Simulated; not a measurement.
All-electron atom: Tb LXIII in [He] 2s1.

Calculated with a radial shooting solver on a logarithmic mesh with Libxc functionals: Dirac Kohn-Sham, PW91, spin-unpolarised, spherical densities, point nucleus.

Energy parts (hartree):
| part | energy |
|---|---|
| total | -4990.7013 |
| kinetic | 5683.2012 |
| electron-nucleus | -10746.9828 |
| Hartree | 123.7489 |
| exchange-correlation | -50.6686 |

Orbitals (lengths in bohr, moments of r in powers of bohr; <r^-3> diverges for s and p1/2; r(max) is where P^2 peaks; r(90%) holds 90 % of the orbital's charge):
1s1/2: occ. 2; eigenvalue (hartree) -2171.830; r(90%) 0.0387; r(max) 0.01361; <1/r> 73.38
2s1/2: occ. 1; eigenvalue (hartree) -537.0403; r(90%) 0.133; r(max) 0.07506; <1/r> 18.57
2p1/2: occ. 0; eigenvalue (hartree) -531.5687; r(90%) 0.116; r(max) 0.05594; <1/r> 18.47
2p3/2: occ. 0; eigenvalue (hartree) -499.7756; r(90%) 0.124; r(max) 0.06142; <1/r> 16.28; <r^-3> 12050
3s1/2: occ. 0; eigenvalue (hartree) -232.3430; r(90%) 0.290; r(max) 0.1925; <1/r> 7.955

The highest occupied level is 2s1/2 at -14613.6 eV. For comparison, the ionisation energy in NIST's Atomic Spectra Database is 14721.0 eV (theoretical). In exact Kohn-Sham theory the highest level is minus the ionisation energy, but local and semilocal functionals leave it too shallow, through self-interaction and a potential that decays too fast; potentials with the right tail come closer. Summed over all electrons, <r^2> = 0.01004 bohr^2, which gives a Langevin (diamagnetic) susceptibility term of -0.00796 x 10^-6 cm^3/mol. The density falls to 0.001 e/bohr^3 at r = 0.31 bohr.

Beside tabulated values, note that spin-unpolarised runs miss the spin-polarisation part of the exchange energy of open shells.

The calculation behind this needed 0.03 s (wall time) on one thread (processor not recorded).
